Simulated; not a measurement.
## Abstraction of Br: C3H7Br + CHBrF → C3H7 + CHBr2F

Species: C3H7Br (2-bromopropane) `CC(C)Br`, singlet; CHBrF `F[CH]Br`, doublet; C3H7 (methylethyl) `C[CH]C`, doublet; CHBr2F (dibromofluoromethane) `FC(Br)Br`, singlet. A radical takes Br: the energy is the difference in strength between two C–Br bonds in different surroundings.

Shapes, held fixed at every level: PBE0-D4/def2-TZVP. Programs: an electronic-structure code. The zero-point and thermal change to 298 K, harmonic and unscaled (PBE0-D4/def2-TZVP), is -4.8 kJ/mol.

```json
{"level": "MP2/def2-SVP", "kind": "perturbation theory", "ΔH(298 K) (kJ/mol)": "+30.1", "less CCSD(T)/def2-TZVPP": "+3.3"}
{"level": "HF/def2-TZVPP", "kind": "Hartree–Fock", "ΔH(298 K) (kJ/mol)": "+27.1", "less CCSD(T)/def2-TZVPP": "+0.3"}
{"level": "r2SCAN-D4/def2-TZVPP", "kind": "meta-GGA", "ΔH(298 K) (kJ/mol)": "+17.4", "less CCSD(T)/def2-TZVPP": "-9.4"}
{"level": "BHLYP-D4/def2-TZVPP", "kind": "global hybrid", "ΔH(298 K) (kJ/mol)": "+22.7", "less CCSD(T)/def2-TZVPP": "-4.1"}
{"level": "B2PLYP/def2-TZVPP", "kind": "double hybrid", "ΔH(298 K) (kJ/mol)": "+22.3", "less CCSD(T)/def2-TZVPP": "-4.5"}
{"level": "CCSD/def2-TZVPP", "kind": "coupled cluster or CI", "ΔH(298 K) (kJ/mol)": "+26.1", "less CCSD(T)/def2-TZVPP": "-0.7"}
{"level": "CCSD(T)/def2-TZVPP", "kind": "coupled cluster or CI", "ΔH(298 K) (kJ/mol)": "+26.8", "less CCSD(T)/def2-TZVPP": "0.0"}
```

The highest level, CCSD(T)/def2-TZVPP, gives ΔH(298 K) = +26.8 kJ/mol; the levels span +17.4 to +30.1. The column of differences is taken from that level and isn't an error. No measured value is set beside it here. Open shells run unrestricted. Relativity is left out for Br. Outer-core shells of Br are correlated in most correlated rows, in sets that cover them unevenly.

Cost: 24 timed runs behind this (inputs of 4 to 11 atoms) took 2 s to 6.4 min of wall time each (median 4.8 s), on 2 to 4 threads of Arm Neoverse V1 (where recorded). Of these: BHLYP-D4/def2-TZVPP single point (4 runs), 2 to 3.3 s each; r2SCAN-D4/def2-TZVPP single point (4 runs), 2.9 to 5.5 s each; PBE0-D4/def2-TZVP vibrational analysis (4 runs), 41 s to 2.5 min each; CCSD(T)/def2-TZVPP single point (4 runs), 37 s to 6.4 min each. The times give a sense of scale, and aren't a controlled comparison. Some hosts were shared, so the times are rough. The program was a development build.
